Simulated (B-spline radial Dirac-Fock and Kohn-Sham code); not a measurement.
## Binding energies of Pa⁶⁷⁺

System: Pa⁶⁷⁺, configuration [Ar] 3d6; nuclear rms radius 5.6995 fm (A = 231).

Level of theory: Dirac-Fock energy differences between relaxed states, corrected for Breit and QED terms; a radial atomic solver. Correlation and solid-state effects are left out. Energies are counted from the vacuum level.

All terms are in eV, carry their sign (relaxation lowers the binding energy) and add up to the binding energy; ⟨r⟩ is the mean radius of the orbital in the initial state.

```tsv
subshell	−ε (Koopmans)	relaxation	Breit	self-energy	vacuum polarisation	binding energy	⟨r⟩ (bohr)
K (1s)	118314.8	-50.72	-461.19	-327.04	80.37	117556.2	0.014
L1 (2s)	26043.0	-15.73	-57.92	-53.77	12.68	25928.2	0.057
L2 (2p1/2)	25282.0	-19.99	-94.14	-4.72	1.46	25164.6	0.046
L3 (2p3/2)	21616.0	-15.69	-50.52	-5.21	-0.33	21544.2	0.056
M1 (3s)	9757.4	-2.30	-13.51	-13.74	3.20	9731.0	0.144
M2 (3p1/2)	9432.2	-2.91	-21.85	-1.73	0.44	9406.2	0.135
M3 (3p3/2)	8508.7	-2.14	-11.52	-1.68	-0.09	8493.2	0.151
M4,5 (3d)	7953.3	-2.98	-7.77	0.30	-0.10	7942.7	0.134
```

For the deepest level, K (1s), the Breit terms make up -0.392 % of the binding energy, QED -0.210 % and orbital relaxation -0.043 %.

Going to the tabulated ground configuration of the next ion removes an electron from M4,5 (3d), computed at 7942.7 eV. NIST lists 7870 ± 40 eV as the ionisation energy of this species (theoretical), -72.74 eV from the computed value. Where a p, d or f shell is open in either ion the computed value averages over both j values and all terms, while the table refers to the lowest levels; that difference holds spin-orbit splitting (largest in heavy or highly charged ions), term energies where several electrons share open shells, and correlation, and it can reach 10 % or more.
